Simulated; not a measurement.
The numbers below are computed, except where a source is named.
Valence configurations of Rn III. Code: a radial shooting solver on a logarithmic mesh with Libxc functionals. Model: scalar-relativistic Kohn-Sham, SCAN, spin-unpolarised, spherical densities, finite nucleus; meta-GGA in the generalised Kohn-Sham scheme; Fermi nuclear charge, rms radius 5.6915 fm. Energies are relative to [Hg] 6p4; eigenvalues in eV.

\begin{tabular}{lrrrrr}
valence & E (eV) & e(4f) & e(5d) & e(6p) & e(6s) \\ \hline
[Hg] 6p4 & 0.000 & -238.88 & -67.003 & -25.264 & -41.045 \\
[Xe] 4f14 5d9 6s2 6p5 & 43.450 & -246.21 & -72.083 & -26.857 & -43.625 \\
[Xe] 4f14 5d9.5 6s2 6p4.5 & 21.289 & -242.54 & -69.550 & -26.073 & -42.351 \\
[Xe] 4f14 5d9 6s1.5 6p5.5 & 51.876 & -247.10 & -72.910 & -27.212 & -44.135 \\
[Xe] 4f13 5d10 6s2 6p5 & 224.08 & -261.80 & -74.610 & -27.076 & -43.939 \\
[Xe] 4f12 5d10 6s2 6p6 & 469.55 & -285.26 & -82.371 & -28.837 & -46.763 \\
[Xe] 4f14 5d9 6s1 6p6 & 60.371 & -247.97 & -73.710 & -27.569 & -44.611 \\
[Xe] 4f14 5d8 6s2 6p6 & 90.403 & -253.57 & -77.110 & -28.368 & -46.082 \\
\end{tabular}

NIST lists [Hg] 6p4 as the ground configuration; this level of theory agrees among the configurations tried. The energies are those of spherical spin-averaged densities, not of single terms.

Run times: 8 timed runs behind this needed 0.16 to 0.2 s of wall time each (median 0.17 s), on one thread (processor not recorded).
